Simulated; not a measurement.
Consider the substitution at a C–Al bond: `[CH3][Al]([CH3])[CH2]F` + `B[SeH]` → `B[Se]CF` + `[CH3][AlH][CH3]`.

Isolated molecules relaxed with PBE0-D4/def2-TZVP; ΔE leaves out vibrations. CCSD(T)/CBS is the MP2 limit (def2-TZVPP, def2-QZVPP) plus CCSD(T) − MP2 in def2-TZVPP, frozen cores. DFT in def2-TZVPP. B3LYP here is the variant with VWN-RPA as its local correlation; programs differ in this. HSE06 is defined as in plane-wave codes. For Se outer-core shells are correlated without core-valence functions, which leaves a few kJ/mol of doubt a bond. Scalar relativity is left out up to krypton. One conformer a species, not always the lowest.

```
             level  ΔE (kJ/mol)  difference from CCSD(T)/CBS
       LDA (SPW92)         19.2                         -3.6
            PBE-D4         20.0                         -2.8
         revPBE-D4         16.8                         -6.0
           BLYP-D4         20.9                         -1.9
         r2SCAN-D4         21.9                         -0.9
           PBE0-D4         21.5                         -1.3
          B3LYP-D4         22.9                          0.1
        r2SCANh-D4         22.3                         -0.5
        r2SCAN0-D4         22.8                          0.0
          HSE06-D4         21.4                         -1.4
      CAM-B3LYP-D4         24.9                          2.1
           ωB97X-V         21.9                         -0.9
           ωB97M-V         24.2                          1.4
            B2PLYP         22.0                         -0.8
          PBE-QIDH         20.2                         -2.6
            revPBE         21.3                         -1.5
              BLYP         23.5                          0.7
            r2SCAN         21.7                         -1.1
              PBE0         21.9                         -0.9
             B3LYP         24.4                          1.6
           r2SCANh         22.1                         -0.7
           r2SCAN0         22.6                         -0.2
             HSE06         21.8                         -1.0
             BHLYP         24.8                          2.0
         CAM-B3LYP         25.3                          2.5
           LC-ωPBE         26.0                          3.2
RPA@PBE/def2-TZVPP         18.8                         -4.0
       HF/def2-SVP         28.5                          5.7
      MP2/def2-SVP         23.2                          0.4
  CCSD(T)/def2-SVP         25.2                          2.4
     HF/def2-TZVPP         22.8                          0.0
    MP2/def2-TZVPP         17.3                         -5.5
SCS-MP2/def2-TZVPP         17.5                         -5.3
   CCSD/def2-TZVPP         21.9                         -0.9
CCSD(T)/def2-TZVPP         20.1                         -2.7
     HF/def2-QZVPP         23.0                          0.2
    MP2/def2-QZVPP         18.9                         -3.9
SCS-MP2/def2-QZVPP         19.2                         -3.6
     MP2/CBS(def2)         20.0                         -2.8
    CCSD/CBS(def2)         24.6                          1.8
       CCSD(T)/CBS         22.8                            0
```

Largest T1 diagnostic among the species: 0.013.

Leaving LDA and LC-ωPBE aside and taking each functional with its dispersion term where it has one, the values, not all of them listed here, spread over 10.6 kJ/mol, from B97M-V to CAM-B3LYP-D4.

CCSD(T)/CBS has its own doubt, a few kJ/mol and more with outer-core shells, so smaller differences from it don't rank the levels.

Wall-clock times of runs on species here (5 to 13 atoms): revPBE-D4/def2-TZVPP single point (4 runs), 1 to 3.1 s each on 2 to 4 threads; PBE0-D4/def2-TZVPP single point (4 runs), 1.2 to 4.1 s each on 2 to 4 threads; B3LYP-D4/def2-TZVPP single point (4 runs), 1.6 to 6 s each on 2 to 4 threads; r2SCAN0-D4/def2-TZVPP single point (4 runs), 2.7 to 7 s each on 2 to 4 threads; PBE0-D4/def2-TZVP relaxation (4 runs), 9.5 to 87 s each on 2 to 4 threads; CCSD(T)/def2-QZVPP single point, 3.2 min on 2 threads. They ran on Arm Neoverse V1 or Arm Neoverse V2 (where recorded). Some hosts were shared with other jobs. The program was a development build.
